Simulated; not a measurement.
Total energies of TiCp(OEt)3 (C11H20O3Ti) from the program at PBE0-D4/def2-TZVP, gas phase (1 Eh = 27.2114 eV = 2625.5 kJ/mol). The reference geometry is relaxed at PBE-D4/def2-SVP.

```csv
state,geometry,energy (Eh)
charge 0 singlet,reference,-1505.82152
charge 1 doublet,reference,-1505.51953
charge -1 doublet,reference,-1505.81567
free Ti atom (triplet),–,-849.14317
free C atom (triplet),–,-37.80537
free H atom (doublet),–,-0.50104
free O atom (triplet),–,-75.01860
```

Single mean-field runs in def2-TZVP are fitted with def2-universal-jkfit.

Question: Work out the vertical ionisation energy to the doublet.

Answer: E(charge 1 doublet) − E(charge 0 singlet) = -1505.51953 − (-1505.82152) = 0.30199 Eh = 8.22 eV. For comparison, −ε of the highest occupied level is 6.73 eV at this level, 1.49 eV less.

Question: Work out the vertical electron affinity, to the doublet.

Answer: E(charge 0 singlet) − E(charge -1 doublet) = -1505.82152 − (-1505.81567) = -0.00585 Eh = -0.16 eV; negative, so the extra electron isn't bound. The basis lacks diffuse functions, which makes affinities too small.

Question: Give the fundamental gap IE − EA, the Mulliken electronegativity (IE + EA)/2 and the hardness (IE − EA)/2.

Answer: From the values in Eh: IE − EA = 0.30199 − (-0.00585) = 0.30784 Eh = 8.38 eV; (IE + EA)/2 = 4.03 eV; (IE − EA)/2 = 4.19 eV. The HOMO–LUMO gap of the same run is 5.81 eV, 2.57 eV smaller than the fundamental gap.

Question: What is the binding energy per atom against free atoms?

Answer: Atoms: 1 × (-849.14317) + 11 × (-37.80537) + 20 × (-0.50104) + 3 × (-75.01860) = -1500.07884 Eh. Binding: -1500.07884 − (-1505.82152) = 5.74268 Eh = 156.27 eV, or 4.46 eV for each of 35 atoms (no zero-point energy, no counterpoise term).

At PBE0-D4/def2-TZVP the highest occupied level of the charge -1 doublet lies above zero (up to 1.50 eV). By energy differences it is unbound by 0.16 eV (vertical, against the charge 0 singlet, at PBE0-D4/def2-TZVP) and held by the finite basis.

Run times: 3 timed runs behind this (PBE0-D4/def2-TZVP single point; inputs of 35 atoms) needed 10 to 28 s of wall time each, on one NVIDIA H100 GPU, with 2 threads of AMD EPYC 7R13. Launch command: `dft run in.yaml --threads 2 --pin off --events-out ev --progress --plain --max-ram 32768MiB --backend cuda --devices 0, --max-vram 18GiB`. The hosts and some GPUs were shared with other jobs. The program was a development build.
